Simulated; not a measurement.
Compare A (`FC1=[CH][SnH2][CH2]1`) with its isomer B (`C#C[CH](F)[SnH3]`).

Isolated molecules relaxed with PBE0-D4/def2-TZVP; ΔE leaves out vibrations. CBS: MP2 limit from def2 TZ/QZ plus the TZ coupled-cluster correction, frozen cores. Functionals use def2-TZVPP. B3LYP here is the variant with VWN-RPA as its local correlation; programs differ in this. def2 core potentials past Kr. For Sn outer-core shells are correlated without core-valence functions, which leaves a few kJ/mol of doubt a bond.

Problem. Which is lower in electronic energy at CCSD(T)/CBS, and by how much? (Estimate.)

Solution. The program gave: A, by 30.3 kcal/mol.

Problem. Give E(B) − E(A) in kcal/mol with CCSD(T)/def2-TZVPP, PBE0-D4, ωB97M-V, CCSD/def2-TZVPP, HF/def2-TZVPP, B3LYP-D4, r2SCAN-D4. (Best estimate.)

Solution. The program gave: CCSD(T)/def2-TZVPP 29.3, PBE0-D4 33.1, ωB97M-V 29.5, CCSD/def2-TZVPP 28.3, HF/def2-TZVPP 22.9, B3LYP-D4 26.0, r2SCAN-D4 31.2. None reverses the order clearly.

Largest T1 diagnostic: 0.013.

In def2-TZVPP, CCSD(T) changes the Hartree–Fock value by +6.4 kcal/mol (the triples alone add +1.0 kcal/mol) and MP2 changes it by +7.3 kcal/mol. From PBE to PBE0 (25 % exact exchange), in def2-TZVPP and without D4, E(B) − E(A) moves by +1.7 kcal/mol.

Wall times of runs on species here (10 atoms): PBE0-D4/def2-TZVPP single point (2 runs), 1.2 to 2.7 s each; CCSD(T)/def2-TZVPP single point (2 runs), 64 s to 3.2 min each. They ran on 4 threads of AMD EPYC 9R45 or Arm Neoverse V2. The hosts were shared, so the times are rough. The program was a development build.
